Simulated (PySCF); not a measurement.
Isomers of C7H10O3. Method used: PBE0-D3(BJ)/def2-SVP geometry optimisation, gas phase in PySCF 2.14.0. Energies are electronic, without zero-point or thermal terms, for one conformer each. No frequencies were run at this level. Point groups hold within 0.08 Å.

Question: Order them by energy at this level, lowest first, and give relative energies in kcal/mol.
A. `[CH2:1]=[CH:2][CH2:3][O:4][C:5](=[O:6])[O:7][CH2:8][CH:9]=[CH2:10]` with C1–C2–C3–O4 130°, C2–C3–O4–C5 170°, C3–O4–C5–O6 0°, O4–C5–O7–C8 -175°, C5–O7–C8–C9 84°
B. `[CH2:1]=[C:2]1[CH2:3][C@@H:4]([CH2:5][OH:6])[C@H:7]1[O:8][CH:9]=[O:10]` with C3–C4–C5–O6 -174°, C4–C5–O6–H -62°, C4–C7–O8–C9 -85°, C7–O8–C9–O10 4°, C1–C2–C3–C4 -156°, C2–C3–C4–C5 -141°, C3–C4–C7–O8 -94°, C1–C2–C7–C4 157°

Answer: A (0.0), B (2.5).

As drawn, the higher has a four-membered ring and an O–H bond, which the lower lacks.

| SMILES | E (Eh) | E rel (kcal/mol) | dipole (D) | point group | A, B, C (MHz) |
| --- | --- | --- | --- | --- | --- |
| C=CCOC(=O)OCC=C | -497.47919 | 0.0 | 0.31 | C1 | 3870, 533.8, 516.0 |
| C=C1C[C@@H](CO)[C@H]1OC=O | -497.47517 | 2.5 | 3.08 | C1 | 2002, 1129, 800.3 |

Of two timed runs behind this (PBE0-D3(BJ)/def2-SVP geometry optimisation; inputs of 20 atoms), the shorter took 2.3 min of wall time and the longer 11 min, on one thread (processor not recorded).
